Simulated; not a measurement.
Tl IV, 78 electrons, occupied as [Kr] 4d10 4f14 5p6 5d10 5f2 (not the ground configuration). All-electron calculation, Dirac Kohn-Sham, B86b exchange with PBE correlation, spin-unpolarised, spherical densities, point nucleus; open shells fill j = l - 1/2 first. Program: a radial shooting solver on a logarithmic mesh with Libxc functionals.

X-ray form factor f0, the Fourier transform of the density (f0(0) = 78):

sin(theta)/lambda (1/angstrom),f0 (electrons)
0.05,77.047
0.1,74.621
0.15,71.461
0.2,67.978
0.25,64.346
0.3,60.704
0.4,53.895
0.5,48.129
0.6,43.374
0.8,35.840
1,29.781
1.25,23.810
1.5,19.636
2,15.134

Timing: the run behind this took 0.21 s of wall time on one thread of Intel Xeon Platinum 8488C. The host was shared with other jobs.
